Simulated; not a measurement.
Gas-phase electronic energies from the program, PBE0-D4/def2-TZVP geometries. CBS: MP2 limit from def2 TZ/QZ plus the TZ coupled-cluster correction, frozen cores. This one scheme is used for every species. Functionals use def2-TZVPP. B3LYP here is the variant with VWN-RPA as its local correlation; programs differ in this. One conformer a species, not always the lowest.

`NCB(O)O` + `PS` → `NCSP` + `OBO`  (substitution at a C–B bond)

**Question.** Is it downhill or uphill in electronic energy at CCSD(T)/CBS, and by how much? (An estimate is asked.)

**Answer.** The program gave: Uphill: ΔE = +37.3 kJ/mol.

**Question.** What do these levels give: B3LYP-D4, ωB97X-V, ωB97M-V, PBE, HF/def2-TZVPP, MP2/def2-TZVPP, SCS-MP2/def2-TZVPP, CCSD/def2-TZVPP, CCSD(T)/def2-TZVPP, MP2/def2-QZVPP, HF/CBS(def2), MP2/CBS(def2)? (An estimate is asked.)

**Answer.** The program gave: B3LYP-D4 33.4, ωB97X-V 39.3, ωB97M-V 41.0, PBE 33.3, HF/def2-TZVPP 41.8, MP2/def2-TZVPP 35.0, SCS-MP2/def2-TZVPP 35.8, CCSD/def2-TZVPP 43.8, CCSD(T)/def2-TZVPP 40.4, MP2/def2-QZVPP 33.0, HF/CBS(def2) 41.3, MP2/CBS(def2) 31.9 kJ/mol.

Largest T1 diagnostic among the species: 0.013.

From PBE to PBE0 (25 % exact exchange), in def2-TZVPP and without D4, ΔE moves by +5.0 kJ/mol. The D4 term adds −4.1 kJ/mol with B3LYP and −2.2 kJ/mol with PBE0; it sums over pairs of atoms, weighted by their polarisabilities, and B3LYP, whose exchange is more repulsive, gets the larger term.

Wall-clock times of runs on species here (5 to 11 atoms): B3LYP-D4/def2-TZVPP single point (4 runs), 1.3 to 7 s each on 2 to 4 threads; PBE0-D4/def2-TZVP vibrational analysis (2 runs), 20 s to 3.3 min each on 2 threads. They ran on various AMD EPYC and Arm Neoverse processors. The hosts were shared with other jobs. The program was a development build.
